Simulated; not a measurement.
`B[S][GaH][Cl]` + CH₃SH → `C[S][GaH][Cl]` + `BS`  (ligand exchange at a Ga–S bond)

Computed with an electronic-structure code on PBE0-D4/def2-TZVP structures; ΔE is electronic, products minus reactants. CCSD(T)/CBS adds triple-zeta CCSD(T) − MP2 to the extrapolated MP2 energy (def2 sets, frozen cores). This one scheme is used for every species. Functionals use def2-TZVPP. B3LYP here is the variant with VWN-RPA as its local correlation; programs differ in this. HSE06 is defined as in plane-wave codes. For Ga outer-core shells are correlated without core-valence functions, which leaves a few kJ/mol of doubt a bond. Scalar relativity is left out up to krypton. One conformer a species, not always the lowest.

| level | ΔE (kJ/mol) | difference from CCSD(T)/CBS |
| --- | --- | --- |
| LDA (SPW92) | -20.9 | -7.4 |
| PBE-D4 | -17.4 | -3.9 |
| BLYP-D4 | -18.0 | -4.5 |
| r2SCAN-D4 | -16.9 | -3.4 |
| B97M-V | -15.8 | -2.3 |
| PBE0-D4 | -14.7 | -1.2 |
| B3LYP-D4 | -15.9 | -2.4 |
| r2SCANh-D4 | -15.9 | -2.4 |
| r2SCAN0-D4 | -14.6 | -1.1 |
| HSE06-D4 | -14.6 | -1.1 |
| BHLYP-D4 | -13.2 | 0.3 |
| CAM-B3LYP-D4 | -15.2 | -1.7 |
| ωB97X-V | -13.4 | 0.1 |
| ωB97M-V | -13.7 | -0.2 |
| B2PLYP | -13.6 | -0.1 |
| revPBE | -14.1 | -0.6 |
| BLYP | -15.6 | -2.1 |
| r2SCAN | -16.5 | -3.0 |
| PBE0 | -13.6 | -0.1 |
| r2SCANh | -15.5 | -2.0 |
| r2SCAN0 | -14.2 | -0.7 |
| HSE06 | -13.6 | -0.1 |
| BHLYP | -11.9 | 1.6 |
| CAM-B3LYP | -14.1 | -0.6 |
| LC-ωPBE | -12.2 | 1.3 |
| HF/def2-SVP | -10.4 | 3.1 |
| MP2/def2-SVP | -15.5 | -2.0 |
| CCSD/def2-SVP | -15.6 | -2.1 |
| CCSD(T)/def2-SVP | -17.0 | -3.5 |
| HF/def2-TZVPP | -7.0 | 6.5 |
| MP2/def2-TZVPP | -12.0 | 1.5 |
| SCS-MP2/def2-TZVPP | -10.8 | 2.7 |
| CCSD/def2-TZVPP | -11.2 | 2.3 |
| CCSD(T)/def2-TZVPP | -12.5 | 1.0 |
| HF/def2-QZVPP | -6.4 | 7.1 |
| MP2/def2-QZVPP | -12.3 | 1.2 |
| SCS-MP2/def2-QZVPP | -11.0 | 2.5 |
| HF/CBS(def2) | -6.3 | 7.2 |
| MP2/CBS(def2) | -12.9 | 0.6 |
| CCSD/CBS(def2) | -12.2 | 1.3 |
| CCSD(T)/CBS | -13.5 | 0 |

Largest T1 diagnostic among the species: 0.015.

In def2-TZVPP, CCSD(T) changes the Hartree–Fock value by −5.5 kJ/mol (the triples alone add −1.3 kJ/mol) and MP2 changes it by −5.0 kJ/mol. At CCSD(T), def2-SVP lies −3.5 kJ/mol from the extrapolated value and def2-TZVPP +1.0 kJ/mol.

CCSD(T)/CBS has its own doubt, a few kJ/mol and more with outer-core shells, so smaller differences from it don't rank the levels.

Wall times of runs on species here (5 to 8 atoms): BLYP-D4/def2-TZVPP single point (4 runs), 0.3 to 3.3 s each; CAM-B3LYP-D4/def2-TZVPP single point (4 runs), 0.45 to 6.5 s each; B3LYP-D4/def2-TZVPP single point (4 runs), 0.5 to 7.5 s each; wB97X-V/def2-TZVPP single point (4 runs), 0.9 to 14 s each; CCSD(T)/def2-QZVPP single point (2 runs), 12 to 14 s each; PBE0-D4/def2-TZVP vibrational analysis (4 runs), 7.5 s to 2.7 min each. They ran on 2 to 4 threads of various AMD EPYC, Arm Neoverse and Intel Xeon processors (where recorded). Some hosts were shared, so the times are rough. The program was a development build.
